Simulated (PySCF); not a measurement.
B(H)2(Me)(SH2) (CH7BS), SMILES BC.S (of its parts, which are bonded in the computed structure), neutral, multiplicity 1.

Geometry optimised at PBE0-D3(BJ)/def2-SVP.

These are PySCF with ωB97X/def2-TZVPD values and carry that method's errors.

Computed frontier levels, gap, dipole moment and polarisability:
```
Property                                                                                                        Value
---------------------------------------------------------------------------------------------  ----------------------
highest occupied level                                                                                      -10.57 eV
lowest empty level                                                                                            1.04 eV
orbital gap                                                                                                  11.62 eV
dipole moment                                                                                                  3.52 D
quadrupole, principal values (traceless, Buckingham form, about the centre of nuclear charge)   -3.27, 1.08, 2.19 D·Å
mean static polarisability                                                                       55.1 bohr³ (8.16 Å³)
polarisability, principal values                                                               49.3, 52.0, 63.9 bohr³
```
